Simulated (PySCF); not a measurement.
Someone meant to run CASSCF(6,4)/6-31G* run with PySCF on HBeFS (SMILES [F][Be][SH]), singlet, geometry from GFN2-xTB (such geometries of metal compounds can be far from the true shape).

The PySCF input:
```python
from pyscf import gto, scf, mcscf
import numpy

mol = gto.M(
    atom='''
Be   -0.19378566    0.26092117   -0.59978916
F    -0.62158271    0.96319449   -1.70069751
S     0.35490341   -0.49897120    1.06114908
H     0.69093246   -1.72889590    0.72704890
''',
    basis='6-31g*',
    verbose=4,
)

mf = scf.RHF(mol)
mf.kernel()
mc = mcscf.CASSCF(mf, 6, 4)
mc.fix_spin_(ss=0.0)
mc.kernel()
occ = numpy.linalg.eigvalsh(mc.fcisolver.make_rdm1(mc.ci, mc.ncas, mc.nelecas))[::-1]
ss = mc.fcisolver.spin_square(mc.ci, mc.ncas, mc.nelecas)[0]
print('natural occupations', occ.round(4), ' <S^2>', round(ss, 4))
```

What the program printed (banner, timings and long lists left out):

```
PySCF version 2.14.0

[INPUT] verbose = 4
[INPUT] num. atoms = 4
[INPUT] num. electrons = 30
[INPUT] charge = 0
[INPUT] spin (= nelec alpha-beta = 2S) = 0
[INPUT] symmetry False subgroup None
[INPUT] Mole.unit = angstrom
[INPUT] Symbol           X                Y                Z      unit          X                Y                Z       unit  Magmom
[...]
nuclear repulsion = 63.385543499717
number of shells = 22
number of NR pGTOs = 109
number of NR cGTOs = 48
basis = 6-31g*
ecp = {}

******** <class 'pyscf.scf.hf.RHF'> ********
method = RHF
initial guess = minao
damping factor = 0
level_shift factor = 0
DIIS = <class 'pyscf.scf.diis.CDIIS'>
diis_start_cycle = 1
diis_space = 8
diis_damp = 0
SCF conv_tol = 1e-09
SCF conv_tol_grad = None
SCF max_cycles = 50
direct_scf = True
direct_scf_tol = 1e-13
Set gradient conv threshold to 3.16228e-05
Initial guess from minao.
init E= -512.319958008512
[...]
cycle= 1 E= -512.22194474872  delta_E= 0.098  |g|= 0.534  |ddm|= 1.93
[...]
cycle= 2 E= -512.275952481236  delta_E= -0.054  |g|= 0.329  |ddm|= 0.572
[...]
cycle= 3 E= -512.293366453009  delta_E= -0.0174  |g|= 0.0388  |ddm|= 0.192
[...]
cycle= 4 E= -512.294258616301  delta_E= -0.000892  |g|= 0.00913  |ddm|= 0.0734
[...]
cycle= 5 E= -512.294327957358  delta_E= -6.93e-05  |g|= 0.00259  |ddm|= 0.0237
[...]
cycle= 6 E= -512.294334598355  delta_E= -6.64e-06  |g|= 0.000587  |ddm|= 0.00887
[...]
cycle= 7 E= -512.294334924115  delta_E= -3.26e-07  |g|= 0.000195  |ddm|= 0.00162
[...]
cycle= 8 E= -512.294334957716  delta_E= -3.36e-08  |g|= 4.44e-05  |ddm|= 0.000581
[...]
cycle= 9 E= -512.294334959667  delta_E= -1.95e-09  |g|= 8.34e-06  |ddm|= 0.00014
[...]
cycle= 10 E= -512.294334959724  delta_E= -5.64e-11  |g|= 1.49e-06  |ddm|= 2.52e-05
[...]
Extra cycle  E= -512.294334959725  delta_E= -1.93e-12  |g|= 6.13e-07  |ddm|= 2.77e-06
converged SCF energy = -512.294334959725

******** <class 'pyscf.mcscf.mc1step.CASSCF'> ********
CAS (2e+2e, 6o), ncore = 13, nvir = 29
max_cycle_macro = 50
max_cycle_micro = 4
conv_tol = 1e-07
conv_tol_grad = None
orbital rotation max_stepsize = 0.02
orbital rotation threshold for CI restart = 0.01
augmented hessian ah_max_cycle = 30
augmented hessian ah_conv_tol = 1e-12
augmented hessian ah_linear dependence = 1e-14
augmented hessian ah_level shift = 1e-08
augmented hessian ah_start_tol = 2.5
augmented hessian ah_start_cycle = 3
augmented hessian ah_grad_trust_region = 3
kf_trust_region = 3
kf_interval = 4
ci_response_space = 4
ci_grad_trust_region = 3
with_dep4 0
natorb = False
canonicalization = True
sorting_mo_energy = False
ao2mo_level = 2
internal_rotation = False
******** <class 'pyscf.fci.addons.SpinPenaltyFCISolver'> ********
max. cycles = 50
conv_tol = 1e-08
davidson only = True
linear dependence = 1e-12
level shift = 0.001
max iter space = 12
nroots = 1
pspace_size = 400
spin = None
CASCI E = -512.298661623255  S^2 = 0.0000000
Set conv_tol_grad to 0.000316228
macro iter   1 ( 21 JK    4 micro), CASSCF E = -512.312679532603  dE = -1.40179093e-02  S^2 = 0.0000000
               |grad[o]|=0.0114  |grad[c]|=0.0209  |ddm|=0.0359  |maxRot[o]|=0.311
macro iter   2 ( 21 JK    4 micro), CASSCF E = -512.329271499106  dE = -1.65919665e-02  S^2 = 0.0000000
               |grad[o]|=0.0218  |grad[c]|=0.0234  |ddm|=0.0128  |maxRot[o]|=0.273
macro iter   3 ( 21 JK    4 micro), CASSCF E = -512.334382616614  dE = -5.11111751e-03  S^2 = 0.0000000
               |grad[o]|=0.00953  |grad[c]|=0.00949  |ddm|=0.00827  |maxRot[o]|=0.271
macro iter   4 ( 14 JK    4 micro), CASSCF E = -512.335013659177  dE = -6.31042564e-04  S^2 = 0.0000000
               |grad[o]|=0.00476  |grad[c]|=0.00269  |ddm|=0.00785  |maxRot[o]|=0.114
macro iter   5 ( 10 JK    3 micro), CASSCF E = -512.335021791159  dE = -8.13198153e-06  S^2 = 0.0000000
               |grad[o]|=0.00105  |grad[c]|=0.00054  |ddm|=0.000726  |maxRot[o]|=0.0149
macro iter   6 (  3 JK    1 micro), CASSCF E = -512.335022110234  dE = -3.19074957e-07  S^2 = 0.0000000
               |grad[o]|=0.000148  |grad[c]|=0.000415  |ddm|=0.000113  |maxRot[o]|=0.0019
macro iter   7 (  4 JK    1 micro), CASSCF E = -512.335022246888  dE = -1.36653625e-07  S^2 = 0.0000000
               |grad[o]|=7.53e-05  |grad[c]|=0.000276  |ddm|=6.36e-05  |maxRot[o]|=0.00145
macro iter   8 (  3 JK    1 micro), CASSCF E = -512.335022296203  dE = -4.93154175e-08  S^2 = 0.0000000
               |grad[o]|=4.14e-05  |grad[c]|=0.000171  |ddm|=3.72e-05  |maxRot[o]|=0.000787
1-step CASSCF converged in   8 macro ( 97 JK  22 micro) steps
CASSCF canonicalization
Density matrix diagonal elements [1.96953489 1.97901479 0.0147118  0.01055923 0.01631461 0.00986468]
CASSCF energy = -512.335022296203
CASCI E = -512.335022296203  E(CI) = -4.28014058315318  S^2 = 0.0000000
natural occupations [1.979  1.9697 0.0178 0.0163 0.0116 0.0055]  <S^2> 0.0
```

Task: Why isn't this the intended calculation, and what should change?

Result: The numbers of orbitals and electrons are swapped; PySCF takes orbitals first. The run ends without an error, but with the wrong result: -512.33502 Eh against -512.31054 Eh for the correct input (-15.36 kcal/mol). Mend: CASSCF(mf, 4, 6).
```diff
 mf.kernel()
-mc = mcscf.CASSCF(mf, 6, 4)
+mc = mcscf.CASSCF(mf, 4, 6)
 mc.fix_spin_(ss=0.0)
```
